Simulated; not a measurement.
Results at the PBE0-D4/def2-TZVP geometry: HOMO–LUMO gap (B3LYP/def2-TZVPP) 7.15 eV; LUMO energy (ωB97M-V/def2-TZVPP) 2.15 eV; HOMO energy (B3LYP/def2-TZVPP) -6.82 eV.

Each molecule was computed in one conformer, which needn't be the lowest.

Q: Which molecule gave them?
A. `CCB(O)S`
B. `OB(Cl)Cl`
C. `CB(C)F`
D. `COB(N)S`

A: D. The others give `OB(Cl)Cl`: 8.22, 1.80, -8.79; `CB(C)F`: 8.35, 1.97, -8.49; `CCB(O)S`: 7.20, 1.76, -7.36.

B3LYP here is the variant with VWN-RPA as its local correlation; programs differ in this.

Wall times of runs on species here: PBE0-D4/def2-TZVP vibrational analysis (4 runs), 54 s to 3 min each. They ran on 2 to 4 threads of various AMD EPYC and Arm Neoverse processors. Shared hosts; development build.
